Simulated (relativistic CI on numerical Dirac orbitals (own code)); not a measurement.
**Calculated levels, Cm XII**

Method of calculation: Dirac-Coulomb-Breit CI, KLI orbitals optimised for each configuration, a model potential for QED, unscaled Slater integrals (own radial code, finite nucleus).

Configurations in the expansion (outside the closed core [Xe] 4f14 5d10): 5f3 6s2 6p2, 5f 6s2 6p4, 5f5 6s2, 5f4 6s2 6p, 5f2 6s 6p4, 5f 6s2 6p3 6d, 5f 6s2 6p3 7s, 5f4 6s2 7s, 5f2 6s2 6p2 7s, 5f 6s2 6p2 7s2, 5f3 6s2 7s2. The list is cut by size and lacks configurations that can hold low levels.

```tsv
No.	Configuration	Term	J	E (cm⁻¹)	%	Next component (%)	jj configuration (%)
1	5f3(4I°) 6p2(1S)	4I°	9/2	0.0	38	27 6K°	5f5/2^3 6p1/2^2 (86)
2	5f3(4I°) 6p2(1S)	4I°	11/2	13580.5	30	23 6K°	5f5/2^2 5f7/2 6p1/2^2 (93)
3	5f3(4F°) 6p2(1S)	4F°	3/2	15677.4	37	20 6G°	5f5/2^3 6p1/2^2 (83)
4	5f3(4G°) 6p2(1S)	4G°	5/2	23571.3	25	19 4F°	5f5/2^3 6p1/2^2 (62)
5	5f3(4I°) 6p2(1S)	4I°	13/2	24476.1	24	15 6I°	5f5/2 5f7/2^2 6p1/2^2 (50)
6	5f3(2G°) 6p2(1S)	2G°	9/2	24694.4	18	17 2H°	5f5/2^2 5f7/2 6p1/2^2 (83)
7	5f3 6s2 6p2	4G°	5/2	28289.8	21	19 4F°	5f5/2^2 5f7/2 6p1/2^2 (79)
8	5f3(2G°) 6p2(1S)	2G°	7/2	29459.0	17	16 4F°	5f5/2^2 5f7/2 6p1/2^2 (89)
9	5f3(4S°) 6p2(3P)	6P°	3/2	29557.1	23	18 4P°	5f5/2^2 5f7/2 6p1/2^2 (87)
10	5f3(4I°) 6p2(1S)	4I°	15/2	33021.6	30	17 2K°	5f5/2^2 5f7/2 6p1/2^2 (45)
11	5f3(4G°) 6p2(1S)	4G°	7/2	34040.5	28	19 6H°	5f5/2^2 5f7/2 6p1/2^2 (85)
12	5f3(4F°) 6p2(1S)	4F°	9/2	40020.6	22	12 4G°	5f5/2 5f7/2^2 6p1/2^2 (66)
13	5f3(2K°) 6p2(1S)	2K°	13/2	40911.7	29	25 4L°	5f5/2 5f7/2^2 6p1/2^2 (52)
14	5f3(2H°) 6p2(3P)	4G°	11/2	40984.3	22	21 2H°	5f5/2^2 5f7/2 6p1/2^2 (51)
15	5f3(2D°) 6p2(3P)	4F°	3/2	41193.6	17	17 4D°	5f5/2^2 5f7/2 6p1/2^2 (62)
16	5f3(2P°) 6p2(3P)	4D°	1/2	42017.0	43	24 6F°	5f5/2^2 5f7/2 6p1/2^2 (94)
17	5f3(4D°) 6p2(1S)	4D°	5/2	43613.8	20	15 2D°	5f5/2^2 5f7/2 6p1/2^2 (79)
18	5f3(4G°) 6p2(1S)	4G°	9/2	44777.2	20	12 6G°	5f5/2 5f7/2^2 6p1/2^2 (76)
19	5f3(2G°) 6p2(1S)	2G°	7/2	45322.1	21	18 4H°	5f5/2 5f7/2^2 6p1/2^2 (90)
20	5f3(2L°) 6p2(1S)	2L°	15/2	47399.2	22	17 4M°	5f5/2^2 5f7/2 6p1/2^2 (50)
21	5f3(2H°) 6p2(1S)	2H°	11/2	50074.6	26	21 2I°	5f5/2^2 5f7/2 6p1/2^2 (46)
22	5f3(2D°) 6p2(1S)	2D°	3/2	50121.7	18	17 4F°	5f5/2 5f7/2^2 6p1/2^2 (69)
23	5f3(2D°) 6p2(1S)	2D°	5/2	53799.7	26	20 4D°	5f5/2 5f7/2^2 6p1/2^2 (87)
24	5f3(2P°) 6p2(3P)	4D°	1/2	55865.9	40	27 2P°	5f5/2 5f7/2^2 6p1/2^2 (89)
25	5f3(4G°) 6p2(1S)	4G°	11/2	55972.8	21	14 2I°	5f5/2 5f7/2^2 6p1/2^2 (75)
26	5f3(2H°) 6p2(1S)	2H°	9/2	56634.0	25	18 4I°	5f5/2 5f7/2^2 6p1/2^2 (52)
27	5f3(4D°) 6p2(1S)	4D°	7/2	59179.0	32	16 6P°	5f5/2 5f7/2^2 6p1/2^2 (63)
28	5f3(2D°) 6p2(1S)	2D°	3/2	60112.2	22	20 4F°	5f5/2 5f7/2^2 6p1/2^2 (75)
29	5f3(2F°) 6p2(1S)	2F°	5/2	60502.6	17	14 4G°	5f5/2 5f7/2^2 6p1/2^2 (64)
30	5f3(2I°) 6p2(1S)	2I°	13/2	62119.1	31	21 4H°	5f5/2 5f7/2^2 6p1/2^2 (92)
31	5f3(2L°) 6p2(1S)	2L°	17/2	63884.4	32	24 4K°	5f5/2 5f7/2^2 6p1/2^2 (96)
32	5f3(2K°) 6p2(1S)	2K°	15/2	64440.3	22	21 2L°	5f7/2^3 6p1/2^2 (60)
33	5f3(2G°) 6p2(1S)	2G°	9/2	64772.7	20	19 2H°	5f7/2^3 6p1/2^2 (69)
34	5f 6p4(3P)	4F°	7/2	71298.2	25	14 5f3 6s2 6p2 2F°	5f5/2 6p3/2^2 (38)
35	5f3(2D°) 6p2(1S)	2D°	3/2	71757.3	24	20 4F°	5f7/2^3 6p1/2^2 (84)
36	5f3(2H°) 6p2(1S)	2H°	11/2	73722.8	22	17 4G°	5f7/2^3 6p1/2^2 (65)
37	5f 6s2 6p4	2F°	5/2	75944.6	18	16 5f3 6s2 6p2 2D°	5f7/2^3 6p1/2^2 (46)
38	5f3(2G°) 6p2(1S)	2G°	9/2	76479.3	18	13 5f 6s2 6p4 2G°	5f5/2 5f7/2^2 6p1/2^2 (42)
39	5f 6p4(3P)	4F°	5/2	79030.7	25	15 4D°	5f5/2 6p3/2^2 (58)
40	5f 6p4(1D)	2D°	3/2	79708.9	35	29 4D°	5f5/2 6p3/2^2 (86)
41	5f3(2G°) 6p2(1S)	2G°	7/2	80705.1	27	17 2F°	5f5/2^2 5f7/2 6p1/2^2 (45)
42	5f 6p4(3P)	4D°	1/2	83190.2	60	31 2P°	5f5/2 6p3/2^2 (91)
43	5f 6p4(3P)	4F°	7/2	83723.3	21	13 5f3 6s2 6p2 2G°	5f5/2 5f7/2^2 6p1/2^2 (40)
44	5f 6p4(3P)	4G°	9/2	86346.1	21	14 2G°	5f5/2 6p3/2^2 (48)
45	5f 6p4(3P)	2G°	9/2	91901.7	47	37 4F°	5f7/2 6p3/2^2 (85)
46	5f 6p4(3P)	2F°	7/2	94455.7	36	18 5f3 6s2 6p2 2F°	5f7/2 6p3/2^2 (45)
47	5f 6p4(3P)	4G°	11/2	95403.3	63	29 2H°	5f7/2 6p3/2^2 (92)
48	5f 6p4(1S)	2F°	5/2	96857.6	22	20 5f3 6s2 6p2 2F°	5f5/2 6p3/2^2 (39)
49	5f 6p4(3P)	2D°	3/2	100625.3	40	32 2P°	5f7/2 6p3/2^2 (91)
50	5f 6p4(3P)	2F°	5/2	105606.1	32	28 2D°	5f7/2 6p3/2^2 (77)
51	5f 6p4(3P)	2F°	7/2	109333.7	33	19 2G°	5f7/2 6p3/2^2 (64)
52	5f4(5I) 6p	6K°	9/2	120440.7	43	27 4I°	5f5/2^4 6p1/2 (56)
53	5f 6p4(1S)	2F°	5/2	126819.0	26	15 5f3 6s2 6p2 4G°	5f5/2 6p3/2^2 (42)
54	5f4(5I) 6p	4H°	7/2	128939.4	29	20 5f3 6s2 6p2 4H°	5f5/2^3 6p1/2 6p3/2 (39)
55	5f4(5I) 6p	6K°	11/2	131440.5	51	18 4I°	5f5/2^3 5f7/2 6p1/2 (73)
56	5f 6p4(1S)	2F°	7/2	133382.5	40	11 4D°	5f7/2 6p3/2^2 (66)
57	5f3(4I°) 6p2(3P)	6K°	9/2	133553.7	21	16 5f4 6s2 6p 6K°	5f5/2^3 6p1/2 6p3/2 (47)
58	5f3(4I°) 6p2(3P)	6I°	7/2	136207.9	32	26 4H°	5f5/2^3 6p1/2 6p3/2 (62)
59	5f3(4I°) 6p2(3P)	6K°	11/2	136492.1	41	21 4K°	5f5/2^3 6p1/2 6p3/2 (52)
60	5f4(5I) 6p	4H°	9/2	136714.2	22	12 6I°	5f5/2^3 5f7/2 6p1/2 (35)
61	5f4(3D) 6p	4F°	5/2	137374.1	18	13 6G°	5f5/2^4 6p1/2 (59)
62	5f4(5F) 6p	6G°	3/2	137944.3	34	27 4F°	5f5/2^3 5f7/2 6p1/2 (63)
63	5f4(5I) 6p	6K°	13/2	138523.6	26	17 4K°	5f5/2^3 5f7/2 6p1/2 (43)
64	5f3(4I°) 6p2(3P)	6K°	13/2	142423.5	31	13 4L°	5f5/2^2 5f7/2 6p1/2 6p3/2 (38)
65	5f4 6s2 6p	4K°	15/2	142978.0	18	14 4L°	5f5/2^3 5f7/2 6p1/2 (47)
66	5f3(4F°) 6p2(3P)	6F°	1/2	143771.5	44	27 4D°	5f5/2^3 6p1/2 6p3/2 (44)
67	5f3(4I°) 6p2(1D)	4H°	9/2	143970.9	17	14 5f4 6s2 6p 4H°	5f5/2^3 5f7/2 6p1/2 (42)
68	5f4(3G) 6p	4H°	7/2	143980.5	24	14 5f3 6s2 6p2 4H°	5f5/2^3 5f7/2 6p1/2 (48)
69	5f3(4F°) 6p2(1D)	4D°	3/2	144314.9	13	10 5f4 6s2 6p 4F°	5f5/2^3 6p1/2 6p3/2 (35)
70	5f4(3F) 6p	4G°	5/2	144695.1	28	26 6H°	5f5/2^3 5f7/2 6p1/2 (67)
```

Energies count from the lowest computed level; ° marks odd parity. Percentages are summed over parent terms; the parents shown are those of the largest component, closed shells are left out there. Filled j subshells are mostly left out of the jj labels.

The mean weight of the leading LS term, summed over parents, in these 70 levels is 28 %, and that of the leading jj configuration (from the same eigenvectors) 64 %, so jj coupling describes them better and the LS labels are nominal.

At this charge transitions that keep the count of f electrons are usually good to a few per cent. Terms inside the open d or f shell come out 10 to 20 % too wide with unscaled integrals. Levels and lines within the n = 5 or 6 shells can be off by up to 10 % or somewhat more, and those that change n by about 2 %, since core polarisation is missing. Levels that differ in their count of f electrons can be misplaced by several ten thousand cm⁻¹, since the correlation energy of f electrons is missing or only estimated; rates across such gaps can be off by orders of magnitude.

LS names give the leading component of a level, which can be under half, so a name can repeat, a term be missing and a line seem to break the LS rules.

Timing: the calculation behind this took 1.5 s (wall time) on one thread (processor not recorded).
